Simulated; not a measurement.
Mc, 115 electrons, occupied as [Rn] 5f13 6d10 7s2 7p4 (a chosen configuration; the ground configuration is not known). Calculated with a radial shooting solver on a logarithmic mesh with Libxc functionals: Dirac Kohn-Sham, PBEsol, spin-unpolarised, spherical densities, point nucleus; open shells fill j = l - 1/2 first.

Unscreened Slater integrals over Kohn-Sham orbitals (eV). Large and small components are both included.

integral,value
"F0(7p3/2,7p3/2)",7.1539
"F2(7p3/2,7p3/2)",3.7987
"F0(7p3/2,7p1/2)",8.2339
"G2(7p3/2,7p1/2)",3.4528
"F0(7p3/2,7s1/2)",8.6102
"G1(7p3/2,7s1/2)",3.2575
"F0(7p3/2,6d5/2)",8.9726
"F2(7p3/2,6d5/2)",2.7285
"G1(7p3/2,6d5/2)",1.0152
"G3(7p3/2,6d5/2)",0.84095
"F0(7p1/2,7p1/2)",10.246
"F0(7p1/2,7s1/2)",11.113
"G1(7p1/2,7s1/2)",7.3732
"F0(7p1/2,6d5/2)",12.093
"G3(7p1/2,6d5/2)",2.7145
"F0(7s1/2,7s1/2)",12.298
"F0(7s1/2,6d5/2)",13.806
"G2(7s1/2,6d5/2)",4.8720
"F0(6d5/2,6d5/2)",16.702
"F2(6d5/2,6d5/2)",8.9524
"F4(6d5/2,6d5/2)",6.0562

The run behind this needed 0.2 s on one thread (processor not recorded).
